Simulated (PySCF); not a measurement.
Screening by computed properties: pick the candidate that meets the target.

All species are isolated and taken at one optimised geometry, non-relativistic unless stated; the electronic structure was computed with PySCF and density fitting.

The conformers computed, where there is a choice (atom-mapped SMILES and torsion angles):
- `[CH3:1][S:2][Si@@H:3]([OH:4])[C:5]#[N:6]`: C1–S2–Si3–O4 -173°, H–O4–Si3–S2 28°
- `[CH3:1][CH:2]([CH3:3])[c:4]1[n:5][cH:6][n:7][s:8]1`: C1–C2–C4–N5 -56°
- `[CH3:1][CH:2]([CH3:3])[c:4]1[n:5][cH:6][s:7][n:8]1`: C1–C2–C4–N5 61°
- `[CH3:1][O:2][Si:3]([NH2:4])([NH2:5])[SiH3:6]`: C1–O2–Si3–N4 61°, H–N4–Si3–O2 42°, H–N4–Si3–O2 177°, H–N5–Si3–O2 -57°, H–N5–Si3–O2 77°
- `[CH2:1]=[C:2]([CH3:3])[C:4]([Cl:5])([Cl:6])[Cl:7]`: C1–C2–C4–Cl5 121°
- `[CH3:1][CH2:2][c:3]1[n:4][s:5][n:6][c:7]1[CH3:8]`: C1–C2–C3–N4 90°

**Question.** Wanted: smallest rotational constant above 1.2 GHz (GFN2-xTB) and dipole moment below 2 D (PBE0/def2-SVPD), at GFN2-xTB geometries. Which candidate meets both?
A. `CS[Si@@H](O)C#N`
B. `CO[Si](N)(N)[SiH3]`
C. `CC(C)c1ncns1`
D. `C(C)(c1ncsn1)C`

**Answer.** B. Computed values:
```csv
species,smallest rotational constant,dipole moment
C(C)(c1ncsn1)C,1.082 GHz,0.96 D
CC(C)c1ncns1,1.147 GHz,2.29 D
CS[Si@@H](O)C#N,1.252 GHz,2.73 D
CO[Si](N)(N)[SiH3],1.444 GHz,1.35 D
```

**Question.** Wanted: lowest singlet excitation between 5.7 eV and 6.3 eV (TDDFT PBE0/def2-SVPD) and HOMO–LUMO gap above 6.4 eV (PBE0/def2-SVPD), at GFN2-xTB geometries. Which candidate meets both?
A. `CS[Si@@H](O)C#N`
B. `CO[Si](N)(N)[SiH3]`
C. `CC(C)c1ncns1`
D. `C=C(C)C(Cl)(Cl)Cl`

**Answer.** D. Computed values:
| species | lowest singlet excitation | HOMO–LUMO gap |
| --- | --- | --- |
| CS[Si@@H](O)C#N | 4.85 eV | 6.20 eV |
| CC(C)c1ncns1 | 5.28 eV | 6.60 eV |
| C=C(C)C(Cl)(Cl)Cl | 6.09 eV | 7.04 eV |
| CO[Si](N)(N)[SiH3] | 6.48 eV | 7.73 eV |

**Question.** Wanted: lowest triplet excitation (Tamm–Dancoff) below 4.1 eV (TDA PBE0/def2-SVPD) and HOMO energy above -7.6 eV (PBE0/def2-SVPD), at GFN2-xTB geometries. Which candidate meets both?
A. `CCC1=NSN=C1C`
B. `CS[Si@@H](O)C#N`
C. `C=C(C)C(Cl)(Cl)Cl`
D. `CC(C)c1ncns1`

**Answer.** A. Computed values:
```
          species  lowest triplet excitation (Tamm–Dancoff)  HOMO energy
     CCC1=NSN=C1C                                   3.82 eV     -7.37 eV
     CC(C)c1ncns1                                   4.01 eV     -7.79 eV
C=C(C)C(Cl)(Cl)Cl                                   4.13 eV     -8.15 eV
  CS[Si@@H](O)C#N                                   4.63 eV     -7.48 eV
```

Time and hardware: 6 timed runs behind this (TDDFT PBE0/def2-SVPD; inputs of 11 to 16 atoms) took 33 to 84 s of wall time each (median 48 s), on one thread of various Arm Neoverse and Intel Xeon processors (where recorded). Some hosts were shared with other jobs, which can slow a run.
